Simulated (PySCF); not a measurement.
NICS in isomers of C5H10N2SSi.

Probes without a nucleus sit at each ring's centroid and 1 Å off its mean plane on both sides; NICS is minus the shielding there, NICSzz its component along the normal. Level: GIAO PBE0/pcSseg-1 (PySCF, non-relativistic, gas phase) on the GFN2-xTB geometries, one conformer each. Atom numbers follow the mapped SMILES.

Question: Order these rings by mean NICS(1)zz, lowest (most negative) first (ppm).
A. ring C4–C8–C9 in `[N:1]#[C:2][CH2:3][C:4]1([NH:5][SiH2:6][SH:7])[CH2:8][CH2:9]1`
B. ring C3–C4–C5–N8–N9 in `[CH3:1][CH2:2][c:3]1[cH:4][c:5]([S:6][SiH3:7])[n:8][nH:9]1`
C. ring C5–C6–C7–C8–S9 in `[NH2:1][SiH:2]([NH2:3])[CH2:4][c:5]1[cH:6][cH:7][cH:8][s:9]1`

Answer: B (-26.3), C (-24.7), A (-21.3).

| SMILES | ring | NICS(0) | NICS(1) | NICS(1)zz | HOMA | rms pucker (Å) | ring atoms with four or more neighbours |
| --- | --- | --- | --- | --- | --- | --- | --- |
| CCc1cc(S[SiH3])n[nH]1 | 5-membered ring with 2 N; formal bonds all aromatic | -12.3 | -10.8 | -26.3 | 0.94 | 0.00 | 0 |
| N[SiH](N)Cc1cccs1 | 5-membered ring with S; formal bonds all aromatic | -11.7 | -10.4 | -24.7 | 0.76 | 0.00 | 0 |
| N#CCC1(N[SiH2]S)CC1 | 3-membered carbocycle; formal bonds all single | -42.2 | -8.1 | -21.3 | – | 0.00 | 3 |

NICS(0) gives another order. The isotropic NICS(1) gives the same order. HOMA uses Krygowski's 1993 parameters; it is left out where a ring has a four-coordinate atom, a triple bond, no multiple bond or a kind of bond without parameters. NICS(1) and NICS(1)zz are means over the two faces.

Cost: 3 timed runs behind this (PBE0/pcSseg-1 NMR shielding; inputs of 19 atoms) needed 81 s to 1.8 min of wall time each, on one thread of Arm Neoverse N1 or Intel Xeon at 2.5 GHz. The hosts were shared, so the times are rough.
